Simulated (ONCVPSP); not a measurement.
PBE ONCV dataset for nobelium, scalar-relativistic all-electron reference.

No (Z = 102), optimised norm-conserving Vanderbilt (ONCV), made with ONCVPSP 4.0.1 (PBE, scalar-relativistic). Core [Xe] 4f14, reference 5d10 5f14 6s2 6p6 7s2. Waves: 6s+7s: rc 2.30 bohr, ncon 4, nbas 8, qcut 5 1/bohr, 2 projectors; 6p: rc 1.50 bohr, ncon 5, nbas 8, qcut 4.7 1/bohr, 3 projectors, debl 0.8 Ha; 5d: rc 0.85 bohr, ncon 3, nbas 7, qcut 10.3 1/bohr, 2 projectors, debl 0.4 Ha; 5f: rc 1.10 bohr, ncon 3, nbas 8, qcut 16.9 1/bohr, 2 projectors, debl 1.2 Ha. Local part: polynomial inside 0.70 bohr (lpopt 5, dvloc0 2 Ha). Core correction: Teter function, fcfact 2.5, rcfact 1.6.

In the p channel the program set the typed energies aside and used -0.941, 0.250, 1.050 Ha. In the d channel the program set the typed energies aside and used -5.384, 0.250 Ha.

Poles of the logarithmic derivatives, all-electron (AE) and pseudo (PS). s: poles at -2.3, 2.6 (AE) and -2.3, 2.7 (PS) Ha. p: poles at 2.3 (AE) and 2.3 (PS) Ha. d: poles at 0.6 (AE) and 0.6 (PS) Ha. f: poles at 2.5 (AE) and 2.5 (PS) Ha. Test radii: s 2.33, p 1.52, d 0.86, f 1.12 bohr.

- Cutoffs needed: 94 Ha and 206 Ha (the cutoffs (Ha) at which the residual kinetic energy of the hardest occupied pseudo-wave falls to 1 and 0.1 mHa per electron)
- Ghost test: ghosts flagged at negative energy: s at -782.7 eV, p at -453.5 eV, p at -287.1 eV; GHOST(+) flagged for s at 7.8 eV; a true bound ghost makes a file unfit for plane-wave use
- Configuration tests: 1 of 4 tests not solved or not reliable
- rms error of d²Exc/dni dnj: 4.00 mHa without and 2.16 mHa with the model core

Run time: the ONCVPSP run behind this took 6.1 s of wall time on one thread (processor not recorded).
